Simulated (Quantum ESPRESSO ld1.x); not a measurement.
Input file for ld1.x (Quantum ESPRESSO 7.5):

```
 &input
    zed=87.0,
    iswitch=1,
    rel=2,
    dft='REVPBE',
    config='[Ar] 3d7 4s0 4p0',
    rel_dist='energy',
    lsmall=.true.,
    prefix='ld1',
    max_out_wfc=37,
    file_charge='ld1.rho',
 /
```

Command: `OMP_NUM_THREADS=1 ld1.x < ld1.in > ld1.out`

It prints:

```
     Program LD1 v.7.5 starts

     --------------------------- All-electron run ----------------------------

     dirac relativistic calculation

     atomic number is 87.00
     dft =REVPBE   lsd =0 sic =0 latt =0  beta=0.20 tr2=1.0E-14
     Exchange-correlation= REVPBE
                           (   1   4   4   4   0   0   0)
     mesh =2135 r(mesh) = 100.09221 a.u. xmin = -8.00 dx = 0.00800
     1 Ry =  13.60569312 eV, c = 137.03599908

     n l j   nl                  e(Ry)          e(Ha)          e(eV)
     Spin orbit split results
     1 0 0.5 1S 1( 2.00)     -7749.5593     -3874.7796   -105438.1254
     2 0 0.5 2S 1( 2.00)     -1662.3523      -831.1761    -22617.4549
     2 1 0.5 2P 1( 2.00)     -1613.0923      -806.5461    -21947.2382
     2 1 1.5 2P 1( 4.00)     -1397.3910      -698.6955    -19012.4735
     3 0 0.5 3S 1( 2.00)      -613.4904      -306.7452     -8346.9623
     3 1 0.5 3P 1( 2.00)      -592.7452      -296.3726     -8064.7089
     3 1 1.5 3P 1( 4.00)      -539.7226      -269.8613     -7343.3006
     3 2 1.5 3D 1( 4.00)      -508.8749      -254.4375     -6923.5960
     3 2 2.5 3D 1( 3.00)      -497.4485      -248.7242     -6768.1310
     4 0 0.5 4S 1( 0.00)      -312.4142      -156.2071     -4250.6111
     4 1 0.5 4P 1( 0.00)      -303.3691      -151.6846     -4127.5469
     4 1 1.5 4P 1( 0.00)      -283.9982      -141.9991     -3863.9924
     Averaged results
     1 0     1S 1( 2.00)     -7749.5593     -3874.7796   -105438.1254
     2 0     2S 1( 2.00)     -1662.3523      -831.1761    -22617.4549
     2 1     2P 1( 6.00)     -1469.2914      -734.6457    -19990.7284
     3 0     3S 1( 2.00)      -613.4904      -306.7452     -8346.9623
     3 1     3P 1( 6.00)      -557.3968      -278.6984     -7583.7700
     3 2     3D 1( 7.00)      -502.0190      -251.0095     -6830.3170
     4 0     4S 1( 0.00)      -312.4142      -156.2071     -4250.6111
     4 1     4P 1( 0.00)      -290.4552      -145.2276     -3951.8439

     final scf error:  2.1E-15 reached in  26 iterations

     Etot =  -41361.856334 Ry,  -20680.928167 Ha, -562756.724280 eV

     Ekin =   50498.468909 Ry,   25249.234454 Ha,  687066.671156 eV
     Encl =  -97097.467179 Ry,  -48548.733589 Ha,-1321078.341454 eV
     Eh   =    5787.034471 Ry,    2893.517236 Ha,   78736.615109 eV
     Exc  =    -549.892536 Ry,    -274.946268 Ha,   -7481.669091 eV

     normalization and overlap integrals

     s(1S/1S) =  1.000000  <r> =   0.0148  <r2> =    0.0003  r(max) =   0.0090
     s(1S/2S) = -0.000000
     s(1S/3S) = -0.000000
     s(1S/4S) =  0.000000
     s(2S/2S) =  1.000000  <r> =   0.0612  <r2> =    0.0045  r(max) =   0.0526
     s(2S/3S) =  0.000000
     s(2S/4S) =  0.000000
     s(2P/2P) =  1.000000  <r> =   0.0499  <r2> =    0.0031  r(max) =   0.0385
     s(2P/3P) =  0.000000
     s(2P/4P) =  0.000000
     s(2P/2P) =  1.000000  <r> =   0.0593  <r2> =    0.0043  r(max) =   0.0462
     s(2P/3P) =  0.000000
     s(2P/4P) =  0.000000
     s(3S/3S) =  1.000000  <r> =   0.1546  <r2> =    0.0274  r(max) =   0.1452
     s(3S/4S) =  0.000000
     s(3P/3P) =  1.000000  <r> =   0.1451  <r2> =    0.0246  r(max) =   0.1351
     s(3P/4P) =  0.000000
     s(3P/3P) =  1.000000  <r> =   0.1605  <r2> =    0.0298  r(max) =   0.1499
     s(3P/4P) =  0.000000
     s(3D/3D) =  1.000000  <r> =   0.1378  <r2> =    0.0221  r(max) =   0.1160
     s(3D/3D) =  1.000000  <r> =   0.1425  <r2> =    0.0235  r(max) =   0.1198
     s(4S/4S) =  1.000000  <r> =   0.2999  <r2> =    0.1015  r(max) =   0.3006
     s(4P/4P) =  1.000000  <r> =   0.2934  <r2> =    0.0980  r(max) =   0.2935
     s(4P/4P) =  1.000000  <r> =   0.3144  <r2> =    0.1122  r(max) =   0.3179

     ------------------------ End of All-electron run ------------------------
```

Run on one thread of a shared host, so times are rough (Intel(R) Xeon(R) Processor @ 2.60GHz): 0.56 s of CPU time, 1.5 s wall, 26 iterations on 2135 mesh points.
